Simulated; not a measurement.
Geometry optimisation, RKS PBE0-D4/def2-SVP.

The input (input.yaml):

```yaml
crystal:
  periodic: [false, false, false]
  atoms:
    - { symbol: C, position_ang: [0.1157, -2.445, -0.3091] }
    - { symbol: C, position_ang: [0.6598, -1.3272, -0.8341] }
    - { symbol: F, position_ang: [1.9812, -1.2982, -0.9922] }
    - { symbol: Se, position_ang: [-0.3009, 0.2108, -1.3813] }
    - { symbol: C, position_ang: [-0.2049, 1.0064, 0.368] }
    - { symbol: "N", position_ang: [-0.9018, 2.3095, 0.4003] }
    - { symbol: H, position_ang: [0.6833, -3.2565, -0.0121] }
    - { symbol: H, position_ang: [-0.9724, -2.4119, -0.208] }
    - { symbol: H, position_ang: [-0.658, 0.3536, 1.1821] }
    - { symbol: H, position_ang: [0.871, 1.1603, 0.6519] }
    - { symbol: H, position_ang: [-1.75295, 2.203, 1.02308] }
    - { symbol: H, position_ang: [-1.24697, 2.49282, -0.5631] }
basis:
  gaussian: { orbitals: def2-SVP }
hamiltonian:
  xc: pbe0
  dispersion: d4
relax:
  f_tol: 0.015
  max_steps: 40
```

Command:

```bash
$ dft run input.yaml --threads 2 --pin off --max-ram 3072MiB --backend cpu --events-out ev --progress --plain --runs-dir out
```

Task: Where does it end, and by what steps?

Result: The run ended unconverged. The force dipped under the threshold on the way, but the program's further checks kept it going. After 39 steps the energy has fallen by 0.699 eV; Se4 moved furthest, 1.80 Å.

| step | energy less start (eV) | largest force component (eV/Å) | accepted |
| --- | --- | --- | --- |
| 0 | 0.0000 | 3.278 | yes |
| 2 | -0.3990 | 0.992 | yes |
| 4 | -0.6157 | 0.372 | yes |
| 6 | -0.6431 | 0.436 | yes |
| 8 | -0.6586 | 0.140 | yes |
| 10 | -0.6624 | 0.180 | yes |
| 12 | -0.6652 | 0.022 | yes |
| 14 | -0.6671 | 0.134 | yes |
| 16 | -0.6682 | 0.053 | yes |
| 18 | -0.6689 | 0.093 | no |
| 20 | -0.6690 | 0.100 | no |
| 22 | -0.6700 | 0.050 | yes |
| 24 | -0.6701 | 0.031 | yes |
| 26 | -0.6705 | 0.016 | yes |
| 28 | -0.6707 | 0.025 | yes |
| 30 | -0.6651 | 0.270 | no |
| 32 | -0.6709 | 0.008 | yes |
| 34 | -0.6720 | 0.075 | yes |
| 36 | -0.6758 | 0.174 | yes |
| 38 | -0.6867 | 0.147 | yes |
| 39 | -0.6988 | 0.340 | yes |

```xyz
12
Properties=species:S:1:pos:R:3
C 0.383 -2.664 -0.663
C 0.211 -1.342 -0.618
F 1.193 -0.514 -1.020
Se -1.399 -0.460 -0.117
C -0.515 1.097 0.836
N -0.504 2.355 0.172
H 1.308 -3.084 -1.077
H -0.402 -3.334 -0.299
H -1.054 1.161 1.799
H 0.509 0.732 1.025
H -1.439 2.738 0.019
H -0.019 2.314 -0.730
```

Run time: 2.2 min on 2 threads of Intel(R) Xeon(R) Platinum 8488C (Sapphire Rapids) (shared host), peak memory 0.37 GiB.
